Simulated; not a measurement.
The numbers below are computed, except where a source is named.
Species: Nd2+. Configuration: [Xe] 4f4 (the NIST ground configuration). Level of theory: Dirac Kohn-Sham, exchange-only LDA, spin-unpolarised, spherical densities, finite nucleus; open shells fill j = l - 1/2 first; Fermi nuclear charge, rms radius 4.9123 fm (a radial shooting solver on a logarithmic mesh with Libxc functionals).

Spin-orbit splittings of the eigenvalues, e(l+1/2) - e(l-1/2), with zeta = 2 splitting/(2l+1) and mean radii in bohr:

shell,occ.,splitting (eV),zeta (eV),<r> j=l-1/2,<r> j=l+1/2
2p,6,519.4,346.3,0.08425,0.09066
3p,6,103.6,69.08,0.2559,0.2684
3d,10,22.42,8.969,0.2396,0.2435
4p,6,22.60,15.07,0.6241,0.6528
4d,10,3.987,1.595,0.7023,0.7126
4f,4,0.4052,0.1158,1.089,1.107
5p,6,3.083,2.056,1.660,1.750

Timing: the run behind this took 0.14 s on one thread (processor not recorded).
